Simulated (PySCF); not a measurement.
Structure problem from calculated spectra and properties.

Formula: C3H14OSi3.

* NMR, other nuclei: isotropic shieldings of nuclei other than C and H, by class: 303 (1 O), 416 (3 Si) ppm [GIAO PBE0/pcSseg-1]
* 1H NMR: chemical shifts (computed TMS as zero) by class: 4.14 (9 H), 3.37 (2 H), 1.23 (3 H) ppm [GIAO PBE0/pcSseg-1]
* Triplet: lowest triplet excitation (Tamm–Dancoff): 5.93 eV [TDA CAM-B3LYP/def2-SVPD]
* UV, strongest line: among the 10 lowest singlet transitions: S8 at 7.62 eV (163 nm, f = 0.094) [TDDFT CAM-B3LYP/def2-SVPD]
* 13C NMR: chemical shifts (computed TMS as zero) by class: 68.4 (1 C), 48.6 (1 C), 17.7 (1 C) ppm [GIAO PBE0/pcSseg-1]
* Rotational structure: rotational constants A, B, C: 1.501, 0.965, 0.953 GHz [PBE0-D3(BJ)/def2-SVP]
* UV, first state: lowest singlet excitation: 6.34 eV (195 nm, f = 0.024) [TDDFT CAM-B3LYP/def2-SVPD]
* Polarisability: 124.9 au [CAM-B3LYP/def2-SVPD]
* Valence photoelectron: vertical ionisation energy: 9.01 eV [ΔSCF CAM-B3LYP/def2-SVPD]

The electronic properties come from PySCF, for the isolated species, density fitting. Levels stand in brackets. One conformer (not necessarily the lowest) at the PBE0-D3(BJ)/def2-SVP geometry, without solvent, vibrations or thermal averaging. NMR classes are plain means over equivalent atoms (diastereotopic ones count apart unless rotation or inversion swaps them), as if these changed places fast.

Question: Propose a structure and show how it fits.

Answer: Numbering: `[CH3:1][CH2:2][O:3][C:4]([SiH3:5])([SiH3:6])[SiH3:7]`. Its formula, C3H14OSi3, gives 0 degrees of unsaturation, so no ring and no π bond. 3 carbons fall into 3 classes; from least to most shielded: sp3 carbon bound to oxygen [C2] (68.4 ppm), sp3 carbon bound to oxygen [C4] (48.6 ppm), methyl carbon [C1] (17.7 ppm). Hydrogen classes from least to most shielded: 9 H on 3 SiH3 silicons, Si5/Si6/Si7 (4.14 ppm, a mean of values up to 0.6 ppm apart in this geometry), 2 H on an sp3 carbon bound to oxygen, C2 (3.37 ppm), 3 H on a methyl carbon, C1 (1.23 ppm). The other shieldings belong to: 303 ppm, ether oxygen [O3]; 416 ppm, SiH3 silicon [Si5/Si6/Si7]. The first electron is taken from the HOMO, whose largest Löwdin shares are 0.42 on the ether oxygen, 0.19 on an sp3 carbon bound to oxygen and 0.09 on each of 2 atoms of one kind (SiH3 silicon). By its constants the optimised geometry is a nearly prolate symmetric top. Structure: `CCOC([SiH3])([SiH3])[SiH3]`. Computed isomers that give other values at the same levels: `CCC[SiH2]O[SiH2][SiH3]` (rotational constant A: 2.393 GHz; this holds for the one conformer computed); `CC[Si@@H](C)O[SiH2][SiH3]` (rotational constant A: 3.069 GHz; this holds for the one conformer computed); `CCC[SiH2][SiH2]O[SiH3]` (rotational constant A: 3.694 GHz; this holds for the one conformer computed). The assignments are read from this structure; whether some other isomer fits the data as well wasn't checked.

Shape of the structure used: `[CH3:1][CH2:2][O:3][C:4]([SiH3:5])([SiH3:6])[SiH3:7]`: C1–C2–O3–C4 -179°, C2–O3–C4–Si5 -178°.

Wall times with 21 atoms in the input: PBE0/pcSseg-1 NMR shielding, 92 s; PBE0-D3(BJ)/def2-SVP geometry optimisation (4 runs), 3.8 to 13 min each; TDDFT CAM-B3LYP/def2-SVPD, 8.7 min. They ran on one thread of various Arm Neoverse and Intel Xeon processors. Each time covers all that its run computed. The hosts were shared with other jobs.
